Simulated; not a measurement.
All-electron atom: Og I in [Rn] 5f14 6d9 7s2 7p6 6f1 (a chosen configuration; the ground configuration is not known). All-electron calculation, Dirac Kohn-Sham, PBE, spin-unpolarised, spherical densities, finite nucleus; open shells are shared between the two j in proportion to 2j + 1; Fermi nuclear charge, rms radius 6.14 fm (estimated from 0.836 A^(1/3) + 0.57 fm). Program: a radial shooting solver on a logarithmic mesh with Libxc functionals.

Normalised radial functions P(r) = r R(r) (large component), r in bohr:

```
   r/bohr * 6d5/2, o 7p3/2 (the largest magnitude, 0.99, reaches the edge; | marks zero, & curves that meet)
 0.001296                             &
 0.001888                             &
 0.002728                             &
 0.003973                             &
  0.00574                             *o
 0.008361                             *o
  0.01208                             |*o
  0.01759                             |*o
  0.02542                             |  &
  0.03702                             |o   *
  0.05349                            o|      *
  0.07791                          o  |      *
   0.1126                            o*
   0.1639                    *        |   o
   0.2369                      *      |  o
    0.345                        o    |        *
   0.4985                         o   |            *
    0.726                     *       |       o
    1.049  *                          |      o
    1.516      *             o        |
    2.207          o        *         |
    3.189              o            * |
    4.645                       o     *
    6.711                            o*
    9.775                             &
    14.12                             &
    20.57                             &
    29.72                             &
    43.28                             &
```

6d5/2: eigenvalue -42.384 eV, 3 radial nodes at r = 0.113, 0.284, 0.648 bohr, <r> = 1.32 bohr, 90 % of the charge inside 1.91 bohr. 7p3/2: eigenvalue -11.869 eV, 5 radial nodes at r = 0.0453, 0.125, 0.275, 0.566, 1.24 bohr, <r> = 2.68 bohr, 90 % of the charge inside 3.89 bohr.

The calculation behind this needed 0.22 s of wall time on one thread (processor not recorded).
